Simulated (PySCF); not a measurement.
**InAt: from constants to spectrum**

RHF-CCSD(T) constants of InAt, ¹Σ⁺ (singlet), closed shell (basis In cc-pVDZ-PP with ECP28, At cc-pVDZ-PP with ECP60; scalar-relativistic core potentials; PySCF 2.14; masses 114.9039 and 209.9871 u):

```
ωe              : 153.4 cm⁻¹
ωexe            : 0.254 cm⁻¹
Be              : 0.027177 cm⁻¹
αe              : 6.56e-05 cm⁻¹
D (centrifugal) : 3.41e-09 cm⁻¹
De to In + At   : 3.11 eV
```

**Question.** Give the vibrational terms G(v) and spacings up to v = 6.

**Answer.** G(v) = ωe(v+½) − ωexe(v+½)².

| v | G(v) (cm⁻¹) | G(v) − G(v−1) | Bv (cm⁻¹) |
| --- | --- | --- | --- |
| 0 | 76.6 |  | 0.02714 |
| 1 | 229.5 | 152.9 | 0.02708 |
| 2 | 381.9 | 152.4 | 0.02701 |
| 3 | 533.8 | 151.9 | 0.02695 |
| 4 | 685.2 | 151.4 | 0.02688 |
| 5 | 836.0 | 150.9 | 0.02682 |
| 6 | 986.4 | 150.4 | 0.02675 |

**Question.** How well does the Morse estimate ωe²/(4ωexe) reproduce De, and what is D0?

**Answer.** It gives 2.87 eV, 92 % of the computed De. D0 = De − G(0) = 3.11 − 0.01 = 3.10 eV.

Correlated steps freeze 8 core orbitals. Correlated levels converge slowly with the basis: in double zeta they bind strong bonds too weakly, by up to about 1 eV, and carry superposition errors of some tenths. Spin–orbit coupling is left out, which matters for elements this heavy, above all for dissociation energies. Where the molecule has an RHF reference, its open-shell atoms are computed with UHF.
